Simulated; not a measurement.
The numbers below are computed, except where a source is named.
All-electron atom: B II in [He] 2s1 3d1 (not the ground configuration). Code: a radial shooting solver on a logarithmic mesh with Libxc functionals. Model: non-relativistic Kohn-Sham, RPBE, spin-unpolarised, spherical densities, point nucleus.

Unscreened Slater integrals over Kohn-Sham orbitals (eV). Empty in this configuration: 2p.

integral       value
F0(3d,3d)     4.9846
F2(3d,3d)     2.5463
F4(3d,3d)     1.6416
F0(3d,2s)     6.4614
G2(3d,2s)    0.92011
F0(3d,1s)     6.5875
G2(3d,1s)  0.0062804
F0(3d,2p)     6.4538
F2(3d,2p)     1.5565
G1(3d,2p)     1.2633
G3(3d,2p)    0.72042
F0(2s,2s)     14.781
F0(2s,1s)     20.691
G0(2s,1s)     1.6495
F0(2s,2p)     14.909
G1(2s,2p)     9.2338
F0(1s,1s)     78.423
F0(1s,2p)     21.063
G1(1s,2p)     2.3850
F0(2p,2p)     15.163
F2(2p,2p)     7.1391

Derived for the open shells (J is the average intra-shell exchange parameter used in DFT+U). 3d: Racah B = F2/49 - 5 F4/441 = 0.03335 eV, C = 35 F4/441 = 0.1303 eV, C/B = 3.91, F4/F2 = 0.645, J = (F2 + F4)/14 = 0.2991 eV.

Timing: the run behind this took 0.07 s (wall time) on one thread (processor not recorded).
